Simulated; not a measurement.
One change: `CCC(C)N` becomes `CC(N)N[SiH3]`.

PBE0-D4/def2-TZVP geometries, multiplicity 1. Each molecule was computed in one conformer, which needn't be the lowest.

| property | `CCC(C)N` |
| --- | --- |
| HOMO energy (B3LYP/def2-TZVPP) / eV | -6.55 |
| HOMO–LUMO gap (B3LYP/def2-TZVPP) / eV | 7.25 |
| LUMO energy (PBE0/def2-TZVPP) / eV | 1.04 |
| LUMO energy (B3LYP/def2-TZVPP) / eV | 0.70 |
| LUMO energy (PBE/def2-TZVPP) / eV | 0.24 |
| LUMO energy (ωB97M-V/def2-TZVPP) / eV | 2.47 |

(1) Give the same properties after the change, and the shifts. (Best estimate.)

Results:

(1) The calculation gave: 
```json
{"property": "HOMO energy (B3LYP/def2-TZVPP) / eV", "`CC(N)N[SiH3]`": "-6.47", "shift": "0.08"}
{"property": "HOMO–LUMO gap (B3LYP/def2-TZVPP) / eV", "`CC(N)N[SiH3]`": "6.67", "shift": "-0.58"}
{"property": "LUMO energy (PBE0/def2-TZVPP) / eV", "`CC(N)N[SiH3]`": "0.46", "shift": "-0.58"}
{"property": "LUMO energy (B3LYP/def2-TZVPP) / eV", "`CC(N)N[SiH3]`": "0.20", "shift": "-0.50"}
{"property": "LUMO energy (PBE/def2-TZVPP) / eV", "`CC(N)N[SiH3]`": "-0.37", "shift": "-0.61"}
{"property": "LUMO energy (ωB97M-V/def2-TZVPP) / eV", "`CC(N)N[SiH3]`": "1.97", "shift": "-0.50"}
```

With PBE0 the HOMO rises by 0.08 eV and the LUMO falls by 0.58 eV, so the gap narrows by about 0.66 eV. PBE moves the HOMO by 0.01 eV and ωB97M-V by 0.14 eV.

B3LYP here is the variant with VWN-RPA as its local correlation; programs differ in this.

Positive LUMOs are unbound, so they and the gaps depend on the basis.

Wall-clock times of runs on species here (15 to 16 atoms): PBE0-D4/def2-TZVPP single point (2 runs), 3.7 to 4 s each; B97M-V/def2-TZVPP single point, 11 s; wB97M-V/def2-TZVPP single point (2 runs), 12 to 16 s each; PBE0-D4/def2-TZVP relaxation (2 runs), 31 to 63 s each; PBE0-D4/def2-TZVP vibrational analysis, 4 min. They ran on 4 threads of Arm Neoverse V1 or Intel Xeon Platinum 8375C. The hosts were shared, so the times are rough. The program was a development build.
